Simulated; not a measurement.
Abstraction of Br: MgBr2 + SiH3 → MgBr + SiH3Br

Species: MgBr2 `[Br][Mg][Br]`, singlet; SiH3 (silyl radical) `[SiH3]`, doublet; MgBr, doublet; SiH3Br `[SiH3]Br`, singlet. A radical takes Br: the energy is the difference in strength between the Mg–Br bond broken and the Si–Br bond made.

Shapes, held fixed at every level: PBE0-D4/def2-TZVP. Programs: an electronic-structure code. The zero-point and thermal change to 298 K, harmonic and unscaled (PBE0-D4/def2-TZVP), is +4.9 kJ/mol.

```
                level                    kind  ΔH(298 K) (kJ/mol)  less CCSD(T)/def2-TZVPP core time (sum over the molecules)
          HF/def2-SVP            Hartree–Fock               +29.2                    +15.0                                  –
 r2SCAN-D4/def2-TZVPP                meta-GGA               +20.4                     +6.2                               27 s
   PBE0-D4/def2-TZVPP           global hybrid                +9.8                     -4.4                               14 s
r2SCAN0-D4/def2-TZVPP           global hybrid               +19.7                     +5.5                               29 s
   wB97M-V/def2-TZVPP  range-separated hybrid               +14.9                     +0.7                               61 s
   wB97X-V/def2-TZVPP  range-separated hybrid               +14.1                     -0.1                               42 s
        CCSD/def2-SVP   coupled cluster or CI               +35.9                    +21.7                                  –
   CCSD(T)/def2-TZVPP   coupled cluster or CI               +14.2                      0.0                               59 s
```

The highest level, CCSD(T)/def2-TZVPP, gives ΔH(298 K) = +14.2 kJ/mol; the levels span +9.8 to +35.9. The column of differences is taken from that level and isn't an error. No measured value is set beside it here. Open shells run unrestricted unless RO is named. Relativity is left out for Br unless named. Correlated rows may include outer-core shells of Br, Mg, which these sets cover unevenly. Core time is wall time times threads, on shared x86 and Arm servers, and rough.

Cost: 32 timed runs behind this (inputs of 2 to 5 atoms) took 0.41 to 20 s of wall time each (median 2.7 s), on 2 to 4 threads of AMD EPYC 7R13 or Arm Neoverse V1 (where recorded). Of these: CCSD(T)/def2-SVP single point (4 runs), 0.41 to 1.6 s each; PBE0-D4/def2-TZVPP single point (4 runs), 0.6 to 2 s each; r2SCAN0-D4/def2-TZVPP single point (4 runs), 1.5 to 4.1 s each; wB97X-V/def2-TZVPP single point (4 runs), 2.5 to 6.5 s each; CCSD(T)/def2-TZVPP single point (4 runs), 2.5 to 6.5 s each; PBE0-D4/def2-TZVP vibrational analysis (4 runs), 9.5 to 20 s each. Each time covers all that its run computed. Some hosts were shared with other jobs. The program was a development build.
